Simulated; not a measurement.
Results of a calculation; reference values are marked as such.
Polarisability of neutral carbon, [He] 2s2 2p2, at imaginary frequency. Level of theory: non-relativistic Kohn-Sham, LDA (Slater exchange, VWN5 correlation), spin-polarised, spherical densities, point nucleus; open shells are filled with parallel spins first (a radial shooting solver on a logarithmic mesh with Libxc functionals). Response by self-consistent Sternheimer equations with the Hartree and adiabatic LDA kernel.

w (hartree),alpha1(iw) (bohr^3)
0.00266,13.37
0.0143,13.35
0.0360,13.23
0.0697,12.86
0.118,12.04
0.186,10.62
0.280,8.658
0.413,6.444
0.605,4.356
0.892,2.665
1.35,1.461
2.12,0.6999
3.59,0.2800
6.94,0.08580
17.5,0.01620

Static values: alpha1 = 13.37 bohr^3 (1.982 angstrom^3; uncoupled 17.91). C6 = 54.09, triple-dipole C9 = 518.2 atomic units. One-pole (London) frequency 4 C6 / (3 alpha1^2) = 0.403 hartree, against 0.228 for minus the highest occupied eigenvalue. The dipole shielding factor is 1.000, as the force sum rule N/Z = 1.000 demands. Recommended static value: 11.3 bohr^3 (Schwerdtfeger and Nagle, 2023 table).

Cost: the calculation behind this took 0.39 s of wall time on one thread (processor not recorded).
